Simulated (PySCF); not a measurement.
Isomers C$_{6}$H$_{5}$N$_{3}$:

A. `C(#N)c1ccnc(N)c1`
B. SMILES Cc1cnncc1C#N
C. SMILES c1ccc2[nH]nnc2c1
D. SMILES C#Cc1ncc(C)nn1
E. SMILES C#Cc1nncc(C)n1

Spectrum 1. ¹H NMR (500 MHz, computed): δ 9.73 (s, 1H), 9.54 (s, 1H), 2.68 (s, 3H). ¹³C{¹H} NMR (computed): δ 157.1 (CH), 155.5 (CH), 144.6 (C), 120.9 (C), 115.8 (C), 19.3 (CH3).

Spectrum 2. ¹H NMR (500 MHz, computed): δ 8.54 (d, 1H), 6.85 (d, 1H), 6.57 (s, 1H), 4.41 (br s, 2H). ¹³C{¹H} NMR (computed): δ 162.5 (C), 156.5 (CH), 127.2 (C), 123.5 (C), 120.0 (CH), 112.6 (CH).

Spectrum 3. ¹H NMR (500 MHz, computed): δ 11.22 (br s, 1H), 8.57 (d, 1H), 7.87 (m, 1H), 7.83 (m, 1H), 7.74 (m, 1H). ¹³C{¹H} NMR (computed): δ 149.2 (C), 139.8 (C), 131.9 (CH), 128.1 (CH), 126.8 (CH), 112.8 (CH).

Spectrum 4. ¹H NMR (500 MHz, computed): δ 9.43 (s, 1H), 2.97 (s, 1H), 2.66 (s, 3H). ¹³C{¹H} NMR (computed): δ 162.3 (C), 158.1 (C), 153.8 (CH), 90.1 (CH), 86.1 (C), 24.0 (CH3).

Spectrum 5. ¹H NMR (500 MHz, computed): δ 8.62 (s, 1H), 2.96 (s, 1H), 2.95 (s, 3H). ¹³C{¹H} NMR (computed): δ 161.4 (C), 157.2 (C), 152.8 (CH), 89.9 (CH), 86.0 (C), 22.6 (CH3).

Calculated, not measured (PySCF): geometry: GFN2-xTB, J: B3LYP/pcJ-1 (spin–dipole term left out of most H,H and C,H couplings), shielding tensors at PBE0/pcSseg-1 (GIAO). One averaged value for each set of equivalent atoms, non-relativistic Hamiltonian, no solvent model, one computed conformer.

Scale: TMS for ¹H, ¹³C (reference shieldings calculated alike). Multiplet labels drop J under 1 Hz and among equivalent protons, and merge close values. Unscaled 3J(H,H) run several per cent high. Where no couplings were computed, multiplicities follow the n + 1 count of equivalent neighbours, and m marks all less simple cases (inequivalent or close neighbours, rings, F or P nearby). Shifts are as computed. Against solution values, carbons near 30 ppm lie about +3 ppm off and those near 130 ppm about +5 ppm. Of 1211 compounds with measured shifts, 218 miss one by over three times the rms of a fit or turn the order of signals round; such compounds aren't used in these exercises. OH and NH positions are gas-phase values without hydrogen bonding to other molecules.

Which spectrum belongs to which compound?

Results:

1–B, 2–A, 3–C, 4–E, 5–D.

- Spectrum 1 (B): 6 ¹³C signals; δC 157.1 is an aromatic CH next to a ring nitrogen; δC 155.5 is an aromatic CH next to a ring nitrogen.
- Spectrum 2 (A): 6 ¹³C signals; δC 162.5 is an aromatic carbon bearing nitrogen; δC 156.5 is an aromatic CH next to a ring nitrogen.
- Spectrum 3 (C): 6 ¹³C signals; δC 131.9 is an aromatic CH; δC 128.1 is an aromatic CH.
- Spectrum 4 (E): 6 ¹³C signals; δC 153.8 is an aromatic CH next to a ring nitrogen; δC 90.1 is a terminal alkyne carbon.
- Spectrum 5 (D): 6 ¹³C signals; δC 152.8 is an aromatic CH next to a ring nitrogen; δC 89.9 is a terminal alkyne carbon.

Wall times with 14 atoms in the input: PBE0/pcSseg-1 NMR shielding (5 runs), 27 to 74 s each; B3LYP/pcJ-1 indirect spin-spin coupling, 69 s. They ran on one thread (processor not recorded). Each time covers all that its run computed.
